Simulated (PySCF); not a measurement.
PySCF job for Al2(mu-OMe)2(H)4 (C₂H₁₀Al₂O₂), SMILES C[O][AlH2].C[O][AlH2] (of the two monomers; the molecule is their bridged dimer), neutral, multiplicity 1, KT2/pcSseg-1. Geometry optimised at B3LYP-D3(BJ)/def2-SVP. The isomer is the one that the SMILES or the coordinates give; other isomers of the formula were not compared.

```python
import numpy as np
from pyscf import gto, scf, dft
from pyscf.prop.nmr import rks as nmr

mol = gto.M(
    atom='''
    Al   -0.00000001    0.00000000    1.42578986
    Al    0.00000001   -0.00000000   -1.42578986
    O    -1.19838177   -0.16539761   -0.00000001
    C    -2.60780216    0.01981765   -0.00000000
    H    -2.91572211    0.58801769    0.89223840
    H    -3.12216041   -0.95450899   -0.00000000
    H    -2.91572211    0.58801770   -0.89223841
    H    -0.30641674    1.34902984    2.20253780
    H     0.30641674   -1.34902986    2.20253779
    O     1.19838177    0.16539761    0.00000001
    C     2.60780216   -0.01981765    0.00000000
    H     2.91572211   -0.58801769   -0.89223840
    H     2.91572211   -0.58801770    0.89223841
    H     3.12216041    0.95450899    0.00000000
    H    -0.30641674    1.34902986   -2.20253779
    H     0.30641674   -1.34902984   -2.20253780
    ''',
    basis='pcSseg-1',
    charge=0,
    spin=0,
    max_memory=1600,
    verbose=3,
)
mf = dft.RKS(mol, xc='kt2').density_fit(auxbasis='def2-universal-jkfit')
mf.grids.level = 3
mf.conv_tol = 1e-10
mf.max_cycle = 100
mf.kernel()
n = nmr.NMR(mf)
n.verbose = 2
n.max_cycle_cphf = 60
sigma = n.kernel()
print('atom   isotropic/ppm   span/ppm')
for i, s in enumerate(sigma):
    w = np.linalg.eigvalsh((s + s.T) / 2)
    print(f'{mol.atom_symbol(i):2s}{i + 1:3d} {w.mean():14.3f} {w[2] - w[0]:11.3f}')
```

It prints:

```
converged SCF energy = -725.642027444654
atom   isotropic/ppm   span/ppm
Al  1        419.452     146.020
Al  2        419.452     146.020
O   3        316.411      72.607
C   4        129.897      86.655
H   5         27.382      10.288
H   6         27.437      10.812
H   7         27.382      10.288
H   8         26.787       7.481
H   9         26.787       7.481
O  10        316.411      72.607
C  11        129.897      86.655
H  12         27.382      10.288
H  13         27.382      10.288
H  14         27.437      10.812
H  15         26.787       7.481
H  16         26.787       7.481
```

The calculation finished and met its thresholds.

Cost: around 50 core-seconds (rough).
